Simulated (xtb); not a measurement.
CeO2 molecule, geometry from GFN2-xTB (such geometries of metal compounds can be far from the true shape). GFN2-xTB keeps cerium's 4f electron in the core and treats the metal as trivalent. That leaves an odd number of valence electrons and a hole in the top filled levels, where the real molecule is a closed-shell Ce(IV) singlet. The values below are for this model state.

Here is a job for xtb.
```
$ xtb mol.xyz --gfn 2 --gbsa methanol --json

# file mol.xyz
3

Ce    -0.16924966     0.08770245    -0.18012469
O      1.87597302    -0.06772443    -0.41145043
O     -0.64891296    -0.56811834     1.71735447
```

Task: Give the partial charges in atom order at the level GFN2-xTB with GBSA(methanol) (xtb 6.7.1).

Result: Ce1 0.84, O2 -0.42, O3 -0.42

Task: Give the dipole moment at the level GFN2-xTB with GBSA(methanol).

Result: 7.11 D

Task: Predict the HOMO-LUMO gap from GFN2-xTB with GBSA(methanol).

Result: 2.18 eV

Task: Give the total energy at the level GFN2-xTB with GBSA(methanol).

Result: -9.0224 Eh
